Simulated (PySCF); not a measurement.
Species: C₆H₆FN.
Cartesian coordinates in Å at the PBE0-D3(BJ)/def2-TZVP level; atoms count from 1:
```xyz
14
C6H6FN angstrom
N      2.3079   -0.1126   -0.0322
C      0.9286   -0.0357   -0.0116
C      0.2812    1.2021   -0.0631
C     -1.0998    1.2674   -0.0968
C     -1.8791    0.1192   -0.0812
C     -1.2181   -1.0919   -0.0305
F     -1.9378   -2.2227   -0.0123
C      0.1560   -1.1981    0.0044
H      2.7972    0.7111    0.2747
H      2.7090   -0.9635    0.3245
H      0.8699    2.1126   -0.0812
H     -1.5831    2.2368   -0.1352
H     -2.9599    0.1503   -0.1060
H      0.6137   -2.1797    0.0393
```

Computed with PySCF at wB97X-D/pcSseg-2, non-relativistic, on one gas-phase PBE0-D3(BJ)/def2-TZVP geometry that isn't relaxed in the solvent. The solvent is an IEF-PCM continuum (van der Waals radii × 1.2). The model holds no explicit solvent molecules, cavitation or dispersion.

Gas phase at wB97X-D/pcSseg-2: HOMO -7.92 eV, LUMO 1.54 eV, dipole 2.72 D.

Q: What does the continuum do to the energy, the frontier levels and the dipole at wB97X-D/pcSseg-2 in chloroform?

A: 
| solvent | ε | E(solvent) − E(gas) (kJ/mol) | polarisation term (kJ/mol) | distortion of the solute (kJ/mol) | HOMO (eV) | LUMO (eV) | dipole (D) |
| --- | --- | --- | --- | --- | --- | --- | --- |
| chloroform | 4.711 | -19.81 | -22.00 | 2.19 | -7.86 | 1.55 | 3.34 |

The polarisation term is half the interaction of the solute with the surface charges that it induces; the rest is the cost of distorting the solute's density. The sum is the electrostatic part of solvation alone.

Q: Which radius a makes the point-dipole formula ΔE = −[(ε − 1)/(2ε + 1)]·μ²/a³ give the value in chloroform, with the gas-phase dipole?

A: μ = 1.072 au and |ΔE| = 0.00755 Eh give a = 2.00 Å; the farthest nucleus lies 2.96 Å from the centroid of the nuclei, so such a sphere wouldn't even hold the nuclei. The formula assumes a rigid point dipole at the centre of a sphere.

Q: Give the dipole vector in the frame of the coordinates (D, pointing from negative to positive charge), gas and chloroform.

A: Gas (2.24, 1.24, 0.92), solvent (2.78, 1.48, 1.11). Its length changes by +22 % and its direction by less than 1°.

The pairwise dispersion term of wB97X-D wasn't added to the energies; at a given geometry it leaves orbitals and properties as they are.

Timing: of two timed runs behind this (wB97X-D/pcSseg-2 NMR shielding; inputs of 14 atoms), the shorter took 68 s of wall time and the longer 70 s, on one thread of Arm Neoverse V2. The hosts were shared, so the times are rough.
